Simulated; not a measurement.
# Molecular dynamics of Be$_{12}$NO

Input:

```yaml
crystal:
  lattice:
    - [4.58, 0.0, 0.0]
    - [2.29, 3.966396, 0.0]
    - [0.0, 0.0, 18.58843]
  atoms:
    - { symbol: Be, position: [0.0, 0.0, 0.0537969] }
    - { symbol: Be, position: [0.5, 0.0, 0.0537969] }
    - { symbol: Be, position: [0.0, 0.5, 0.0537969] }
    - { symbol: Be, position: [0.5, 0.5, 0.0537969] }
    - { symbol: Be, position: [-0.1666667, 0.3333333, 0.1503201] }
    - { symbol: Be, position: [0.3333333, 0.3333333, 0.1503201] }
    - { symbol: Be, position: [-0.1666667, 0.8333333, 0.1503201] }
    - { symbol: Be, position: [0.3333333, 0.8333333, 0.1503201] }
    - { symbol: Be, position: [0.0, 0.0, 0.2468433] }
    - { symbol: Be, position: [0.5, 0.0, 0.2468433] }
    - { symbol: Be, position: [0.0, 0.5, 0.2468433] }
    - { symbol: Be, position: [0.5, 0.5, 0.2468433] }
    - { symbol: "N", position: [0.2549142, 0.4673706, 0.4146266] }
    - { symbol: O, position: [0.2549142, 0.4673706, 0.478107] }
basis:
  ecutwfc: 420.0
kpoints:
  mp_grid: { grid: [4, 4, 1] }
hamiltonian:
  xc: pbe
  dispersion: d3bj
scf:
  occupations: { method: fermi_dirac, width: 0.05 }
  lower_state_search: "off"
md:
  timestep: 1
  n_steps: 340
  ensemble: nve
  initial_velocities: zero
  seed: 806062
  initial_site_velocities:
    - { site: 12, velocity: [0.002743, 0.0, -0.007536] }
    - { site: 13, velocity: [0.002743, 0.0, -0.007536] }
  constraints: [{ sites: [0, 1, 2, 3] }]
```

Command:

```bash
$ dft run input.yaml --threads 1 --pin off --max-ram 3072MiB --backend cpu --events-out ev --progress --plain --runs-dir out
```

It starts from an unrelaxed structure (largest force component 2.65 eV/Å).

Output, in part (step lines):

```
md step     0: t =     0.00 fs  T =    77.4 K  F+E_penalty+E_count = -2059.80104807 eV  E_kin = 0.100007 eV  conserved = -2059.70104083 eV  (16 SCF iters)
md step     1: t =     1.00 fs  T =    81.8 K  F+E_penalty+E_count = -2059.80688243 eV  E_kin = 0.105743 eV  conserved = -2059.70113946 eV  (9 SCF iters)
md step     2: t =     2.00 fs  T =    91.2 K  F+E_penalty+E_count = -2059.81926335 eV  E_kin = 0.117856 eV  conserved = -2059.70140728 eV  (10 SCF iters)
md step     3: t =     3.00 fs  T =   102.3 K  F+E_penalty+E_count = -2059.83400319 eV  E_kin = 0.132241 eV  conserved = -2059.70176170 eV  (8 SCF iters)
md step     4: t =     4.00 fs  T =   111.1 K  F+E_penalty+E_count = -2059.84563760 eV  E_kin = 0.143567 eV  conserved = -2059.70207090 eV  (10 SCF iters)
md step     5: t =     5.00 fs  T =   114.0 K  F+E_penalty+E_count = -2059.84954575 eV  E_kin = 0.147363 eV  conserved = -2059.70218314 eV  (5 SCF iters)
md step     6: t =     6.00 fs  T =   110.1 K  F+E_penalty+E_count = -2059.84427465 eV  E_kin = 0.142274 eV  conserved = -2059.70200100 eV  (5 SCF iters)
md step     7: t =     7.00 fs  T =   101.6 K  F+E_penalty+E_count = -2059.83292067 eV  E_kin = 0.131348 eV  conserved = -2059.70157278 eV  (4 SCF iters)
[... lines left out ...]
```

The steps, from the saved trajectory:

| time (fs) | T (K) | potential energy less start (eV) | conserved less start (meV/atom) |
| --- | --- | --- | --- |
| 0.0 | 77 | 0.000 | 0.00 |
| 11.0 | 109 | -0.041 | -0.04 |
| 22.0 | 143 | -0.086 | -0.07 |
| 33.0 | 158 | -0.105 | -0.05 |
| 44.0 | 165 | -0.114 | -0.01 |
| 55.0 | 188 | -0.143 | -0.01 |
| 66.0 | 234 | -0.204 | -0.06 |
| 77.0 | 283 | -0.267 | -0.07 |
| 88.0 | 348 | -0.350 | -0.05 |
| 99.0 | 496 | -0.542 | -0.02 |
| 110.0 | 917 | -1.086 | -0.03 |
| 121.0 | 627 | -0.711 | 0.00 |
| 132.0 | 992 | -1.186 | -0.23 |
| 143.0 | 392 | -0.407 | -0.08 |
| 154.0 | 885 | -1.047 | -0.20 |
| 165.0 | 679 | -0.781 | -0.26 |
| 176.0 | 984 | -1.175 | -0.26 |
| 187.0 | 592 | -0.666 | -0.05 |
| 198.0 | 867 | -1.028 | -0.49 |
| 209.0 | 687 | -0.788 | -0.05 |
| 220.0 | 685 | -0.786 | -0.07 |
| 231.0 | 963 | -1.148 | -0.18 |
| 242.0 | 556 | -0.619 | 0.00 |
| 253.0 | 694 | -0.798 | -0.03 |
| 264.0 | 1095 | -1.319 | -0.24 |
| 275.0 | 644 | -0.733 | -0.08 |
| 286.0 | 596 | -0.671 | -0.03 |
| 297.0 | 838 | -0.986 | -0.14 |
| 308.0 | 1323 | -1.611 | -0.03 |
| 319.0 | 1673 | -2.066 | -0.20 |
| 330.0 | 2644 | -3.320 | -0.17 |

All steps were run. The conserved energy stayed within 0.84 meV per atom of its start (net change 0.49 meV per atom), so the integration is sound. A run of 0.34 ps of so small a system gives no equilibrium averages. Limits of this set-up: coarse k mesh, thin slab, slab without dipole correction, odd electron count without spin.

Mean squared displacements from the first frame to the last: Be 0.31 Å², N 9.85 Å², O 12.82 Å².

Last frame:

```xyz
14
Lattice="4.5800 0.0000 0.0000 2.2900 3.9664 0.0000 0.0000 0.0000 18.5884" Properties=species:S:1:pos:R:3
Be 0.000 0.000 1.000
Be 2.290 0.000 1.000
Be 1.145 1.983 1.000
Be 3.435 1.983 1.000
Be -0.340 1.195 2.823
Be 1.967 1.076 2.802
Be 0.984 3.072 3.048
Be 3.047 3.077 2.929
Be 0.127 -0.546 5.030
Be 2.155 -0.516 4.402
Be 0.347 1.827 5.105
Be 2.568 1.392 5.040
N 1.435 0.566 4.960
O 3.802 1.527 5.684
```

Time of the run: 31 min on 1 thread of Arm Neoverse V1, with other jobs on the host, peak memory 0.59 GiB.
